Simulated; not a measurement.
All-electron atom: Rg I in [Rn] 5f14 6d10 7s1 (a chosen configuration; the ground configuration is not known). All-electron calculation, scalar-relativistic Kohn-Sham, PBEsol, spin-polarised, spherical densities, point nucleus; open shells are filled with parallel spins first (spin-orbit coupling, left out, can overturn this in heavy ions); hard spherical wall at 3 bohr. Program: a radial shooting solver on a logarithmic mesh with Libxc functionals.

Normalised radial functions P(r) = r R(r), r in bohr:

```
   r/bohr * 7p up (the largest magnitude, 0.963, reaches the edge; | marks zero)
   0.0012                             *
 0.001834                             *
  0.00278                             |*
 0.004214                             |*
 0.006439                             | *
 0.009761                             |  *
  0.01491                             |   *
  0.02261                             |    *
  0.03427                             |  *
  0.05237                           * |
  0.07939                       *     |
   0.1203                           * |
   0.1839                             |       *
   0.2788                             |*
    0.426                 *           |
   0.6457                             |   *
   0.9788                             |                 *
    1.496                      *      |
    2.267  *                          |
```

7p up (empty): eigenvalue 39.604 eV, 5 radial nodes at r = 0.0459, 0.130, 0.289, 0.606, 1.38 bohr, <r> = 1.90 bohr, 90 % of the charge inside 2.52 bohr.

Time and hardware: the run behind this took 0.43 s on one thread (processor not recorded).
